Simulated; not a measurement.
Ru(C5H4Me)(CO)2(SiH3) (C8H10O2RuSi). The state is a triplet with charge 0. Geometry PBE0-D4/def2-SVP; atoms count from 1.

```xyz
22

Ru    0.478    0.616    0.132
C     0.116   -1.732    0.165
C     1.127   -2.728   -0.294
C    -0.017   -1.203    1.503
C    -1.157   -0.368    1.552
C    -1.663   -0.264    0.227
C    -0.912   -1.155   -0.609
H     1.343   -2.611   -1.365
H     0.758   -3.755   -0.135
H     2.071   -2.629    0.260
H     0.614   -1.472    2.350
H    -1.525    0.174    2.422
H    -2.552    0.289   -0.075
H    -1.076   -1.315   -1.674
C     1.488    0.818   -1.561
O     2.335    1.333   -2.160
C     1.044    1.993    1.244
O     1.400    2.859    1.913
Si   -0.745    2.476   -0.808
H    -1.762    3.017    0.154
H    -1.494    2.037   -2.031
H     0.130    3.621   -1.210
```

In the def2 sets Ru takes a core potential; there is no spin–orbit coupling. At PBE0-D4/def2-TZVP a singlet of charge 0 lies 2.72 eV below the triplet, each at its own geometry.

Problem. Estimate the Mulliken populations from the PBE0/def2-TZVP orbitals of the program.

Solution. 
```tsv
atom	charge (e)	spin (α − β)	d electrons
Ru1	0.22	1.11	6.69
C2	0.12	0.09	–
C3	-0.44	-0.01	–
C4	-0.18	0.05	–
C5	-0.16	0.13	–
C6	-0.09	0.00	–
C7	-0.17	0.11	–
H8	0.15	0.01	–
H9	0.15	0.01	–
H10	0.14	0.00	–
H11	0.15	-0.01	–
H12	0.15	-0.01	–
H13	0.17	0.00	–
H14	0.15	0.00	–
C15	-0.05	0.29	–
O16	-0.12	0.16	–
C17	0.01	0.03	–
O18	-0.13	0.05	–
Si19	-0.02	-0.01	–
H20	-0.02	0.00	–
H21	-0.02	0.00	–
H22	0.00	0.00	–
```
Mulliken values and Mayer orders depend strongly on the basis.

Problem. Where does the spin sit?

Solution. Summed by element: Ru 1.11, C 0.69, H 0.00, O 0.21, Si -0.01, of 2 unpaired in all. Largest on single atoms: Ru1 1.11, C15 0.29, O16 0.16.

Problem. And the Mayer bond orders between bonded heavy atoms (over 0.3)?

Solution. Ru1–C4 0.41 (2.33 Å); Ru1–C6 0.36 (2.32 Å); Ru1–C7 0.32 (2.37 Å); Ru1–C15 0.99 (1.98 Å); Ru1–C17 1.20 (1.86 Å); Ru1–Si19 0.93 (2.42 Å); C2–C3 0.97 (1.49 Å); C2–C4 1.12 (1.45 Å); C2–C7 1.29 (1.41 Å); C4–C5 1.28 (1.41 Å); C5–C6 1.26 (1.42 Å); C6–C7 1.20 (1.43 Å); C15–O16 2.19 (1.16 Å); C17–O18 2.20 (1.15 Å).
